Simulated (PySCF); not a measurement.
PySCF was given this input:
```python
from pyscf import gto, scf, dft

mol = gto.M(
    atom='''
C     0.11969841    0.72071728   -0.00763830
N    -0.08484190   -0.65766184    0.00683957
H    -0.51938453   -1.00090422    0.85240262
H    -0.52837018   -1.01721263   -0.82720202
H     0.46666690    1.15768540    0.90941225
H     0.45679066    1.13976065   -0.93666007
''',
    basis='3-21g',
    spin=1,
    verbose=4,
)

mf = dft.UKS(mol)
mf.xc = 'camb3lyp'
mf.kernel()
```

What does this run give for the total energy, <S^2>?


The total energy is -94.6152 Eh. The <S^2> comes out as 0.752.

These values belong to the state on which the SCF converged, which isn't shown to be the lowest.
